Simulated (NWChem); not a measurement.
```
                   SMILES   formula  geometry optimised at
-  ----------------------  --------  ---------------------
A                  O[Te]S    H2TeSO          PBE0/def2-SVP
B                 CS[Te]C   C2H6STe    PBE-D3(BJ)/def2-SVP
C  [NH2][SnH]([NH2])[NH2]    SnN3H7    PBE-D3(BJ)/def2-SVP
D        C=[CH][SnH2][Cl]  C2H5ClSn    PBE-D3(BJ)/def2-SVP
```

Rank by dipole moment, lowest first, as NWChem gives it at LDA (Slater exchange, VWN5)/def2-SVP; def2 core potentials past Kr. Flexible species stand in one conformer each, which need not be the lowest.

A (0.62 D), C (1.43 D), B (1.80 D), D (2.59 D)
